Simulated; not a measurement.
Neutral neptunium, 93 electrons, occupied as [Rn] 5f4 6d1 7s2 (the NIST ground configuration). All-electron calculation, scalar-relativistic Kohn-Sham, Slater X-alpha with alpha = 1.019, spin-polarised, spherical densities, point nucleus; open shells are filled with parallel spins first (spin-orbit coupling, left out, can overturn this in heavy ions). Program: a radial shooting solver on a logarithmic mesh with Libxc functionals.

Radial electron density D(r) = 4 pi r^2 rho(r):

| r (bohr) | D(r) (e/bohr) | spin D(r) |
|---|---|---|
| 0.000631 | 12.95 | 0.0000112 |
| 0.0007405 | 16.04 | 0.0000138 |
| 0.000869 | 19.80 | 0.0000168 |
| 0.00102 | 24.33 | 0.0000204 |
| 0.001197 | 29.74 | 0.0000245 |
| 0.001404 | 36.15 | 0.0000291 |
| 0.001648 | 43.63 | 0.0000339 |
| 0.001934 | 52.24 | 0.0000388 |
| 0.002269 | 61.95 | 0.0000432 |
| 0.002663 | 72.66 | 0.0000461 |
| 0.003125 | 84.13 | 0.0000460 |
| 0.003668 | 95.95 | 0.0000408 |
| 0.004304 | 107.5 | 0.0000270 |
| 0.005051 | 118.1 | -1.13e-07 |
| 0.005927 | 126.8 | -0.0000471 |
| 0.0069 | 132.5 | -0.000118 |
| 0.008097 | 135.1 | -0.000231 |
| 0.009502 | 134.1 | -0.000395 |
| 0.01115 | 129.9 | -0.000623 |
| 0.01309 | 124.2 | -0.000922 |
| 0.01536 | 119.6 | -0.00129 |
| 0.01802 | 119.1 | -0.00171 |
| 0.02115 | 125.4 | -0.00212 |
| 0.02482 | 139.1 | -0.00243 |
| 0.02912 | 157.5 | -0.00251 |
| 0.03418 | 174.9 | -0.00217 |
| 0.04011 | 184.0 | -0.00120 |
| 0.04707 | 180.3 | 0.000838 |
| 0.05523 | 165.9 | 0.00494 |
| 0.06481 | 150.7 | 0.0137 |
| 0.07606 | 146.7 | 0.0328 |
| 0.08926 | 157.8 | 0.0729 |
| 0.1047 | 174.0 | 0.150 |
| 0.1229 | 176.7 | 0.278 |
| 0.1442 | 156.8 | 0.462 |
| 0.1693 | 126.8 | 0.675 |
| 0.1986 | 110.5 | 0.854 |
| 0.2331 | 117.0 | 0.902 |
| 0.2736 | 129.1 | 0.747 |
| 0.321 | 122.5 | 0.412 |
| 0.3767 | 94.39 | 0.0728 |
| 0.4421 | 63.65 | 0.00395 |
| 0.5188 | 46.79 | 0.430 |
| 0.6088 | 42.18 | 1.36 |
| 0.7145 | 38.72 | 2.50 |
| 0.8384 | 31.18 | 3.40 |
| 0.9839 | 22.52 | 3.74 |
| 1.145 | 16.54 | 3.53 |
| 1.344 | 12.69 | 2.93 |
| 1.577 | 9.682 | 2.20 |
| 1.851 | 6.744 | 1.54 |
| 2.172 | 4.226 | 1.05 |
| 2.549 | 2.540 | 0.712 |
| 2.992 | 1.607 | 0.464 |
| 3.511 | 1.082 | 0.265 |
| 4.12 | 0.7062 | 0.113 |
| 4.835 | 0.4040 | 0.0237 |
| 5.673 | 0.1901 | -0.00962 |
| 6.658 | 0.07080 | -0.0115 |
| 7.813 | 0.02029 | -0.00558 |
| 9.169 | 0.004365 | -0.00168 |
| 10.76 | 0.0006856 | -0.000336 |

D(r) has 4 maxima, at r = 0.00836, 0.0414, 0.116, 0.285 bohr, and minima at 0.0169, 0.0731, 0.203 bohr, inside which lie 1.83, 10.81, 30.11 electrons.

Cost: the run behind this took 0.27 s on one thread (processor not recorded).
